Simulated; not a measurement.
`COB(F)[SiH2]F` + `CC(N)O` → `CB(F)[SiH2]F` + `COC(N)O`  (formal exchange of groups at a B–O bond)

Gas-phase electronic energies from the program, PBE0-D4/def2-TZVP geometries. CBS: MP2 limit from def2 TZ/QZ plus the TZ coupled-cluster correction, frozen cores. DFT in def2-TZVPP. Each species was taken in one conformer, which may not be the lowest.

Problem. Is it downhill or uphill in electronic energy at CCSD(T)/CBS, and by how much? (An estimate is asked.)

Solution. The program gave: Uphill: ΔE = +135.7 kJ/mol.

Problem. What do these levels give: ωB97X-V, ωB97M-V, B2PLYP, r2SCAN, PBE0, HF/def2-TZVPP, MP2/def2-TZVPP, CCSD/def2-TZVPP, CCSD(T)/def2-TZVPP, HF/CBS(def2), MP2/CBS(def2), CCSD/CBS(def2)? (Best estimate.)

Solution. The calculation gave: ωB97X-V 128.8, ωB97M-V 131.1, B2PLYP 135.3, r2SCAN 129.0, PBE0 127.6, HF/def2-TZVPP 130.8, MP2/def2-TZVPP 137.9, CCSD/def2-TZVPP 133.5, CCSD(T)/def2-TZVPP 133.8, HF/CBS(def2) 131.9, MP2/CBS(def2) 139.8, CCSD/CBS(def2) 135.4 kJ/mol.

Largest T1 diagnostic among the species: 0.013.

In def2-TZVPP, CCSD(T) changes the Hartree–Fock value by +3.1 kJ/mol (the triples alone add +0.3 kJ/mol) and MP2 changes it by +7.2 kJ/mol.

Wall-clock times of runs on species here (10 to 12 atoms): PBE0-D4/def2-TZVPP single point (4 runs), 1.7 to 4 s each on 2 to 4 threads; PBE0-D4/def2-TZVP vibrational analysis, 2.1 min on 2 threads. They ran on various Arm Neoverse and Intel Xeon processors. The hosts were shared, and the program was a development build.
